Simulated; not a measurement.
PBE exchange is replaced step by step with exact exchange (0 % is PBE, 25 % PBE0; no dispersion term), basis def2-SVP. System: Ru(C5H4COMe)2 (C14H14O2Ru). The state is a singlet with charge 0. Geometry: PBE-D4/def2-SVP, each spin state at its own.

Geometry of the singlet:

```tsv
atom	x (Å)	y (Å)	z (Å)
Ru1	-0.017	-0.004	-0.008
C2	-0.739	1.214	1.629
C3	-0.572	2.694	1.588
C4	-1.675	3.492	0.914
O5	0.415	3.231	2.079
C6	0.270	0.303	2.129
C7	-0.198	-1.035	1.917
C8	-1.494	-0.970	1.285
C9	-1.833	0.416	1.101
H10	-1.391	4.559	0.886
H11	-1.855	3.121	-0.116
H12	-2.629	3.380	1.471
H13	1.215	0.615	2.588
H14	0.344	-1.953	2.178
H15	-2.119	-1.828	1.007
H16	-2.764	0.798	0.668
C17	1.303	-1.076	-1.347
C18	1.916	-2.365	-0.919
C19	1.118	-3.629	-1.194
O20	3.012	-2.391	-0.371
C21	1.877	0.223	-1.059
C22	0.966	1.224	-1.533
C23	-0.176	0.561	-2.115
C24	0.024	-0.859	-2.001
H25	1.648	-4.497	-0.763
H26	0.100	-3.553	-0.760
H27	0.995	-3.779	-2.287
H28	2.844	0.379	-0.566
H29	1.108	2.309	-1.453
H30	-1.040	1.054	-2.579
H31	-0.656	-1.636	-2.370
```

In the def2 sets Ru takes a core potential; there is no spin–orbit coupling.

```json
{"exact exchange (%)": "10", "HOMO (eV)": "-5.72", "LUMO (eV)": "-1.82", "gap (eV)": "3.90", "triplet − singlet (kJ/mol)": "220.1"}
{"exact exchange (%)": "15", "HOMO (eV)": "-6.02", "LUMO (eV)": "-1.63", "gap (eV)": "4.40", "triplet − singlet (kJ/mol)": "219.1"}
{"exact exchange (%)": "35", "HOMO (eV)": "-7.15", "LUMO (eV)": "-0.83", "gap (eV)": "6.32", "triplet − singlet (kJ/mol)": "213.2"}
{"exact exchange (%)": "50", "HOMO (eV)": "-7.97", "LUMO (eV)": "-0.22", "gap (eV)": "7.75", "triplet − singlet (kJ/mol)": "206.9"}
```

(1) Fit a straight line to the column «triplet − singlet (kJ/mol)» against the share of exact exchange and predict its value at 5 %.

Answers

(1) With x = exact exchange (%) and y = triplet − singlet (kJ/mol): mean x = 27.5, mean y = 214.8; Σ(x − x̄)(y − ȳ) = -336.2, Σ(x − x̄)² = 1025; slope b = -0.328, intercept a = ȳ − b·x̄ = 223.8. The residuals of the fitted rows reach 0.9. At x = 5 the line gives 223.8 + (-0.328 × 5) = 222.2; the run gave 220.8, 1.4 less than the line.

Cost: 10 timed runs behind this (inputs of 31 atoms) needed 3.8 to 10 s of wall time each (median 6.3 s), on one NVIDIA H100 GPU, with 2 threads of AMD EPYC 7R13. Launch command: `dft run in.yaml --threads 2 --pin off --events-out ev --progress --plain --max-ram 22528MiB --backend cuda --devices 0, --max-vram 18GiB`. The hosts and some GPUs were shared, so the times are rough. The program was a development build.
